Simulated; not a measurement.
Species: neutral einsteinium. Configuration: [Rn] 5f11 6d0.5 7s1.5 (fractional occupations, a model configuration).

All-electron calculation, Dirac Kohn-Sham, BLYP, spin-unpolarised, spherical densities, point nucleus; open shells are shared between the two j in proportion to 2j + 1. Program: a radial shooting solver on a logarithmic mesh with Libxc functionals.

Energy parts (eV):
total: -925417.02
kinetic: 1191136.36
electron-nucleus: -2442868.75
Hartree: 341338.53
exchange-correlation: -15023.16

Orbitals (lengths in bohr, moments of r in powers of bohr; <r^-3> diverges for s and p1/2; r(max) is where P^2 peaks):
| orbital | occ. | eigenvalue (eV) | <1/r> | r(max) | <r^-3> |
|---|---|---|---|---|---|
| 1s1/2 | 2 | -138982.7 | 142.0 | 0.007033 | - |
| 2s1/2 | 2 | -26705.16 | 36.48 | 0.04315 | - |
| 2p1/2 | 2 | -25795.37 | 36.29 | 0.03011 | - |
| 2p3/2 | 4 | -20236.37 | 24.82 | 0.04002 | 46290 |
| 3s1/2 | 2 | -6893.067 | 13.12 | 0.1224 | - |
| 3p1/2 | 2 | -6482.365 | 12.99 | 0.1128 | - |
| 3p3/2 | 4 | -5176.712 | 9.940 | 0.1323 | 11860 |
| 3d3/2 | 4 | -4551.478 | 9.845 | 0.1011 | 2127 |
| 3d5/2 | 6 | -4299.153 | 9.284 | 0.1062 | 1562 |
| 4s1/2 | 2 | -1827.466 | 5.621 | 0.2716 | - |
| 4p1/2 | 2 | -1639.075 | 5.498 | 0.2670 | - |
| 4p3/2 | 4 | -1286.250 | 4.455 | 0.3039 | 3259 |
| 4d3/2 | 4 | -994.4921 | 4.282 | 0.2906 | 557.5 |
| 4d5/2 | 6 | -931.6375 | 4.084 | 0.3008 | 397.3 |
| 4f5/2 | 6 | -547.1475 | 3.843 | 0.2515 | 102.5 |
| 4f7/2 | 8 | -529.8037 | 3.769 | 0.2559 | 94.93 |
| 5s1/2 | 2 | -417.3045 | 2.545 | 0.5536 | - |
| 5p1/2 | 2 | -340.3715 | 2.428 | 0.5657 | - |
| 5p3/2 | 4 | -249.7244 | 2.029 | 0.6396 | 832.2 |
| 5d3/2 | 4 | -138.6081 | 1.810 | 0.6783 | 121.5 |
| 5d5/2 | 6 | -125.1970 | 1.730 | 0.7016 | 84.90 |
| 5f5/2 | 4.71429 | -5.1587 | 1.189 | 0.8398 | 11.16 |
| 5f7/2 | 6.28571 | -3.3807 | 1.145 | 0.8580 | 9.869 |
| 6s1/2 | 2 | -57.6074 | 1.055 | 1.164 | - |
| 6p1/2 | 2 | -35.0163 | 0.9297 | 1.264 | - |
| 6p3/2 | 4 | -21.2879 | 0.7492 | 1.485 | 114.7 |
| 6d3/2 | 0.2 | -0.8781 | 0.3627 | 2.317 | 3.820 |
| 6d5/2 | 0.3 | -0.5147 | 0.3097 | 2.598 | 1.997 |
| 7s1/2 | 1.5 | -4.0319 | 0.3226 | 3.219 | - |

The highest occupied level is 6d5/2 at -0.515 eV. The density falls to 0.001 e/bohr^3 at r = 4.99 bohr.

The run behind this took 0.36 s of wall time on one thread (processor not recorded).
